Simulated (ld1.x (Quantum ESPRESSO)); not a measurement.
**Er: PAW pseudisation with BP86, scalar-relativistic reference atom.**

Er, PAW, made with ld1.x (Quantum ESPRESSO) 7.5 (BP86, scalar-relativistic). Core [Kr] 4d10 5s2, reference 4f11.5 5p6 5d0.5 6s2 6p0. Waves: 6s (bound): rcut 2.55, rcutus 2.80 bohr; 6s channel at 0.6 Ry: rcut 2.55, rcutus 2.80 bohr; 5p (bound): rcut 1.95, rcutus 2.05 bohr; 6p (bound, empty): rcut 1.95, rcutus 2.05 bohr; 5d (bound): rcut 1.95, rcutus 2.25 bohr; 5d channel at 3 Ry: rcut 1.95, rcutus 2.25 bohr; 4f (bound): rcut 0.75, rcutus 0.95 bohr; 4f channel at 1.7 Ry: rcut 0.75, rcutus 0.95 bohr. Local part: all-electron potential smoothed inside 2.00 bohr (lloc = -1). Core correction: Bessel-smoothed model core inside 0.85 bohr. Augmentation charge: PSQ, inside the norm-conserving radii.

All-electron outer shells of the reference configuration (BP86, scalar-relativistic, ld1.x):

```
shell  level (eV)  outermost node (bohr)  outermost maximum (bohr)
   4d     -168.99                   0.25                      0.51
   5s      -54.10                   0.60                      1.11
   5p      -28.23                   0.65                      1.28
   4f       -6.35                      –                      0.51
   6s       -4.31                   1.50                      3.26
   5d       -1.66                   0.73                      1.97
   6p       -1.35                   1.84                      4.56
```

Does the generator finish with these settings?

No. ld1.x (Quantum ESPRESSO) 7.5 stopped with "new_paw_hamiltonian: negative rho": the pseudo-density turned negative during the self-consistent test, most likely because a state had been found with a wrong node count and its wave set to zero before. Before that it printed "Warning: n=1, l=0 expected 0 nodes, found 1".

Cost: the calculation behind this lasted 0.79 s of wall time on one thread (processor not recorded).
